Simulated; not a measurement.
Reaction (ligand exchange at a B–O bond): `[NH2][GeH2][O]BF` + `OCF` → `FBOCF` + `[NH2][GeH2][OH]`

Computed with an electronic-structure code on PBE0-D4/def2-TZVP structures; ΔE is electronic, products minus reactants. CBS: MP2 limit from def2 TZ/QZ plus the TZ coupled-cluster correction, frozen cores. Functionals use def2-TZVPP. For Ge outer-core shells are correlated without core-valence functions, which leaves a few kJ/mol of doubt a bond. Scalar relativity is left out up to krypton. One conformer a species, not always the lowest.

```tsv
species	r2SCANh-D4 energy (Eh)
`[NH2][GeH2][O]BF`	-2334.78382
`OCF`	-214.95129
`FBOCF`	-339.73863
`[NH2][GeH2][OH]`	-2209.98608
```

(1) Work out ΔE.

Largest T1 diagnostic among the species: 0.013.

## Answers

(1) ΔE = (-339.73863) + (-2209.98608) − (-2334.78382) − (-214.95129) = 0.01040 Eh = +27.3 kJ/mol. CCSD(T)/CBS gives +26.5 kJ/mol.

Leaving LDA and LC-ωPBE aside and taking each functional with its dispersion term where it has one, the values, not all of them listed here, spread over 2.7 kJ/mol, from B97M-V to BHLYP-D4. At CCSD(T), def2-SVP lies +8.1 kJ/mol from the extrapolated value and def2-TZVPP +2.2 kJ/mol.

Wall-clock times of runs on species here (6 to 10 atoms): LC-wPBE/def2-TZVPP single point (3 runs), 2.5 to 4.2 s each; CCSD(T)/def2-TZVPP single point (4 runs), 7.5 s to 3.2 min each. They ran on 2 to 4 threads of various Arm Neoverse processors (where recorded). Some hosts were shared with other jobs. The program was a development build.
